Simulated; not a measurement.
The numbers below are computed, except where a source is named.
All-electron atom: Fe in [Ar] 3d6 4s2. Level of theory: scalar-relativistic Kohn-Sham, RPBE, spin-unpolarised, spherical densities, finite nucleus; Fermi nuclear charge, rms radius 3.7377 fm (a radial shooting solver on a logarithmic mesh with Libxc functionals).

Normalised radial functions P(r) = r R(r), r in bohr:

| r | 3p | 3d |
|---|---|---|
| 0.003426 | 0.0025 | 0.0000 |
| 0.004569 | 0.0043 | 0.0000 |
| 0.006046 | 0.0072 | 0.0000 |
| 0.008064 | 0.0123 | 0.0001 |
| 0.01076 | 0.0208 | 0.0002 |
| 0.01434 | 0.0350 | 0.0004 |
| 0.01913 | 0.0580 | 0.0009 |
| 0.02552 | 0.0944 | 0.0021 |
| 0.03403 | 0.1494 | 0.0046 |
| 0.04539 | 0.2283 | 0.0099 |
| 0.06006 | 0.3291 | 0.0204 |
| 0.08011 | 0.4493 | 0.0414 |
| 0.1068 | 0.5595 | 0.0806 |
| 0.1425 | 0.6076 | 0.1487 |
| 0.1901 | 0.5213 | 0.2569 |
| 0.2535 | 0.2409 | 0.4100 |
| 0.3381 | -0.2225 | 0.5957 |
| 0.451 | -0.7410 | 0.7779 |
| 0.5967 | -1.0957 | 0.8991 |
| 0.7958 | -1.1401 | 0.9138 |
| 1.061 | -0.8815 | 0.8107 |
| 1.416 | -0.5101 | 0.6321 |
| 1.888 | -0.2156 | 0.4363 |
| 2.518 | -0.0632 | 0.2664 |
| 3.359 | -0.0116 | 0.1389 |
| 4.48 | -0.0012 | 0.0582 |
| 5.928 | -0.0001 | 0.0196 |
| 7.906 | 0.0000 | 0.0044 |
| 10.54 | 0.0000 | 0.0006 |
| 14.06 | 0.0000 | 0.0000 |

3p: eigenvalue -60.060 eV, 1 radial node at r = 0.298 bohr, <r> = 0.858 bohr, 90 % of the charge inside 1.32 bohr. 3d: eigenvalue -7.447 eV, 0 radial nodes, <r> = 1.14 bohr, 90 % of the charge inside 2.02 bohr.

Timing: the calculation behind this took 0.1 s (wall time) on one thread (processor not recorded).
